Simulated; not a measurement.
`CC(C)[SiH]` + `CC(C)O[SiH2]Cl` → `CC(C)O[SiH]` + `CC(C)[SiH2]Cl`  (redistribution)

Calculated with an electronic-structure code (gas phase, PBE0-D4/def2-TZVP geometries, no zero-point term in ΔE). CCSD(T)/CBS is the MP2 limit (def2-TZVPP, def2-QZVPP) plus CCSD(T) − MP2 in def2-TZVPP, frozen cores. Functionals use def2-TZVPP. B3LYP here is the variant with VWN-RPA as its local correlation; programs differ in this. Each species was taken in one conformer, which may not be the lowest.

Is it downhill or uphill in electronic energy at CCSD(T)/CBS, and by how much? (Best estimate.)

The program gave: Downhill: ΔE = -0.49 eV.

What do these levels give: PBE0-D4, B3LYP-D4, ωB97X-V, ωB97M-V, B2PLYP, PBE, r2SCAN, MP2/def2-TZVPP, SCS-MP2/def2-TZVPP, CCSD(T)/def2-TZVPP, MP2/def2-QZVPP, CCSD/CBS(def2)? (Best estimate.)

The calculation gave: PBE0-D4 -0.41, B3LYP-D4 -0.53, ωB97X-V -0.49, ωB97M-V -0.47, B2PLYP -0.51, PBE -0.42, r2SCAN -0.41, MP2/def2-TZVPP -0.47, SCS-MP2/def2-TZVPP -0.52, CCSD(T)/def2-TZVPP -0.50, MP2/def2-QZVPP -0.46, CCSD/CBS(def2) -0.51 eV.

Largest T1 diagnostic among the species: 0.014.

In def2-TZVPP, CCSD(T) changes the Hartree–Fock value by +0.09 eV (the triples alone add +0.02 eV) and MP2 changes it by +0.12 eV.

Wall times of runs on species here: CCSD(T)/def2-TZVPP single point (4 runs), 20 s to 10 min each. They ran on 2 to 4 threads of various AMD EPYC and Arm Neoverse processors (where recorded), plus one NVIDIA H100 GPU for one of the runs. Some shared hosts and GPUs; development build.
